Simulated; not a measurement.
Values are calculated unless marked as measured or tabulated.
All-electron atom: the nobelium ion No12+ in [Hg] 5f6 6p4 (not the ground configuration).

Code: a radial shooting solver on a logarithmic mesh with Libxc functionals. Model: scalar-relativistic Kohn-Sham, PBEsol, spin-polarised, spherical densities, finite nucleus; open shells are filled with parallel spins first (spin-orbit coupling, left out, can overturn this in heavy ions); Fermi nuclear charge, rms radius 5.9 fm (estimated from 0.836 A^(1/3) + 0.57 fm).

Energy parts (hartree):
total: -36490.8960
kinetic: 45100.7796
electron-nucleus: -93640.9391
Hartree: 12603.0830
exchange-correlation: -553.8195

Orbitals (lengths in bohr, moments of r in powers of bohr; r(max) is where P^2 peaks; r(90%) holds 90 % of the orbital's charge):
[
 {"orbital": "1s up", "occ.": "1", "eigenvalue (hartree)": "-5517.057", "r(max)": "0.006636", "r(90%)": "0.0218"},
 {"orbital": "1s down", "occ.": "1", "eigenvalue (hartree)": "-5517.050", "r(max)": "0.006636", "r(90%)": "0.0218"},
 {"orbital": "2s up", "occ.": "1", "eigenvalue (hartree)": "-1081.946", "r(max)": "0.04086", "r(90%)": "0.0765"},
 {"orbital": "2s down", "occ.": "1", "eigenvalue (hartree)": "-1081.940", "r(max)": "0.04086", "r(90%)": "0.0765"},
 {"orbital": "2p up", "occ.": "3", "eigenvalue (hartree)": "-863.2578", "r(max)": "0.03613", "r(90%)": "0.0770"},
 {"orbital": "2p down", "occ.": "3", "eigenvalue (hartree)": "-863.2502", "r(max)": "0.03613", "r(90%)": "0.0770"},
 {"orbital": "3s up", "occ.": "1", "eigenvalue (hartree)": "-288.3061", "r(max)": "0.1166", "r(90%)": "0.186"},
 {"orbital": "3s down", "occ.": "1", "eigenvalue (hartree)": "-288.2534", "r(max)": "0.1166", "r(90%)": "0.186"},
 {"orbital": "3p up", "occ.": "3", "eigenvalue (hartree)": "-228.9808", "r(max)": "0.1221", "r(90%)": "0.199"},
 {"orbital": "3p down", "occ.": "3", "eigenvalue (hartree)": "-228.9244", "r(max)": "0.1221", "r(90%)": "0.199"},
 {"orbital": "3d up", "occ.": "5", "eigenvalue (hartree)": "-185.5001", "r(max)": "0.1004", "r(90%)": "0.188"},
 {"orbital": "3d down", "occ.": "5", "eigenvalue (hartree)": "-185.4539", "r(max)": "0.1004", "r(90%)": "0.188"},
 {"orbital": "4s up", "occ.": "1", "eigenvalue (hartree)": "-83.89876", "r(max)": "0.2584", "r(90%)": "0.386"},
 {"orbital": "4s down", "occ.": "1", "eigenvalue (hartree)": "-83.86070", "r(max)": "0.2584", "r(90%)": "0.386"},
 {"orbital": "4p up", "occ.": "3", "eigenvalue (hartree)": "-64.58750", "r(max)": "0.2815", "r(90%)": "0.426"},
 {"orbital": "4p down", "occ.": "3", "eigenvalue (hartree)": "-64.55316", "r(max)": "0.2815", "r(90%)": "0.426"},
 {"orbital": "4d up", "occ.": "5", "eigenvalue (hartree)": "-48.01841", "r(max)": "0.2838", "r(90%)": "0.450"},
 {"orbital": "4d down", "occ.": "5", "eigenvalue (hartree)": "-47.97995", "r(max)": "0.2839", "r(90%)": "0.450"},
 {"orbital": "4f up", "occ.": "7", "eigenvalue (hartree)": "-31.50452", "r(max)": "0.2416", "r(90%)": "0.450"},
 {"orbital": "4f down", "occ.": "7", "eigenvalue (hartree)": "-31.44997", "r(max)": "0.2417", "r(90%)": "0.449"},
 {"orbital": "5s up", "occ.": "1", "eigenvalue (hartree)": "-25.95349", "r(max)": "0.5225", "r(90%)": "0.763"},
 {"orbital": "5s down", "occ.": "1", "eigenvalue (hartree)": "-25.79665", "r(max)": "0.5218", "r(90%)": "0.761"},
 {"orbital": "5p up", "occ.": "3", "eigenvalue (hartree)": "-19.63891", "r(max)": "0.5858", "r(90%)": "0.868"},
 {"orbital": "5p down", "occ.": "3", "eigenvalue (hartree)": "-19.45041", "r(max)": "0.5847", "r(90%)": "0.865"},
 {"orbital": "5d up", "occ.": "5", "eigenvalue (hartree)": "-13.77441", "r(max)": "0.6469", "r(90%)": "0.996"},
 {"orbital": "5d down", "occ.": "5", "eigenvalue (hartree)": "-13.56343", "r(max)": "0.6452", "r(90%)": "0.993"},
 {"orbital": "5f up", "occ.": "6", "eigenvalue (hartree)": "-8.18911", "r(max)": "0.7361", "r(90%)": "1.24"},
 {"orbital": "5f down", "occ.": "0", "eigenvalue (hartree)": "-7.96146", "r(max)": "0.7330", "r(90%)": "1.24"},
 {"orbital": "6s up", "occ.": "1", "eigenvalue (hartree)": "-9.79108", "r(max)": "1.031", "r(90%)": "1.48"},
 {"orbital": "6s down", "occ.": "1", "eigenvalue (hartree)": "-9.56436", "r(max)": "1.031", "r(90%)": "1.49"},
 {"orbital": "6p up", "occ.": "3", "eigenvalue (hartree)": "-7.82102", "r(max)": "1.187", "r(90%)": "1.71"},
 {"orbital": "6p down", "occ.": "1", "eigenvalue (hartree)": "-7.61897", "r(max)": "1.191", "r(90%)": "1.73"}
]

The highest occupied level is 6p down at -207.32 eV. The configuration is held as typed, so some empty levels lie below it. The density falls to 0.001 e/bohr^3 at r = 2.45 bohr. Summed over all electrons, <r^2> = 26.24 bohr^2, which gives a Langevin (diamagnetic) susceptibility term of -20.8 x 10^-6 cm^3/mol.

Cost: the run behind this took 0.48 s (wall time) on one thread (processor not recorded).
